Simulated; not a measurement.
Kinetic energies: the exact non-interacting value of the Kohn-Sham orbitals and orbital-free approximations, as 100 (|E| - |E exact|)/|E exact|, negative where the magnitude is too small. Species: Lr73+ [Ar] 3d10 4s2; Ba2+ [Xe]; Cr [Ar] 3d5 4s1; Sb3+ [Kr] 4d10 5s2. All-electron calculation, non-relativistic Kohn-Sham, exchange-only PBE, spin-polarised, spherical densities, point nucleus. Program: a radial shooting solver on a logarithmic mesh with Libxc functionals. Every spin shell is full or empty, so the densities are truly spherical. Functionals are evaluated on that one density, not self-consistently.

functional         Lr73+     Ba2+       Cr     Sb3+
exact (hartree)  28527.2  7882.21  1043.25  6310.98
Thomas-Fermi       -4.80    -5.15    -6.71    -5.26
von Weizsacker    -61.03   -59.94   -46.58   -58.69
TF + vW           +34.16   +34.90   +46.71   +36.05
TF + vW/9          -0.47    -0.70    -0.78    -0.67
TF + vW/5          +2.99    +2.86    +3.97    +3.00
LC94               +0.24    +0.04    -0.03    +0.07
APBEK              +0.27    +0.08    +0.08    +0.12
revAPBEK           +0.44    +0.25    +0.36    +0.30
Perdew 92          -0.46    -0.69    -0.76    -0.66
Thakkar            -0.48    -0.64    -0.38    -0.57
Pearson            -0.74    -0.92    -1.37    -0.91
LKT               +18.11   +18.35   +25.84   +19.06
PG1               +14.29   +14.38   +20.63   +14.97
DePristo-Kress     +0.03    -0.14    -0.09    -0.09
Ernzerhof          -0.19    -0.44    -0.31    -0.40

Timing: 4 timed runs behind this took 0.2 to 0.31 s of wall time each, on one thread of Arm Neoverse N1. The hosts were shared with other jobs.
